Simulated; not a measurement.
All-electron atom: Rf3+ in [Rn] 5f14 7s1. Method: Dirac Kohn-Sham, LDA (Slater exchange, Perdew-Wang correlation), spin-unpolarised, spherical densities, point nucleus; speed of light set to 13703.6 atomic units (100 times the physical value, a model run); computed with a radial shooting solver on a logarithmic mesh with Libxc functionals.

Radial electron density D(r) = 4 pi r^2 rho(r):

r (bohr),D(r) (e/bohr)
0.00066,3.887
0.000909,7.000
0.001242,12.19
0.001696,20.70
0.002336,34.38
0.003192,53.74
0.00436,78.82
0.006005,106.8
0.008203,128.4
0.01121,135.8
0.01543,129.4
0.02108,129.6
0.02881,157.5
0.03967,193.8
0.05419,189.7
0.07404,173.0
0.102,195.4
0.1393,176.7
0.1903,140.3
0.2621,153.0
0.358,90.91
0.4891,56.45
0.6735,57.99
0.9202,31.33
1.257,15.60
1.731,6.626
2.365,1.723
3.231,0.5455
4.45,0.1433
6.079,0.01088
8.304,0.0001432

D(r) has 5 maxima, at r = 0.0109, 0.0447, 0.111, 0.250, 0.597 bohr, and minima at 0.0183, 0.0723, 0.189, 0.470 bohr, inside which lie 1.89, 11.36, 31.51, 61.93 electrons.

Timing: the run behind this took 0.21 s of wall time on one thread (processor not recorded).
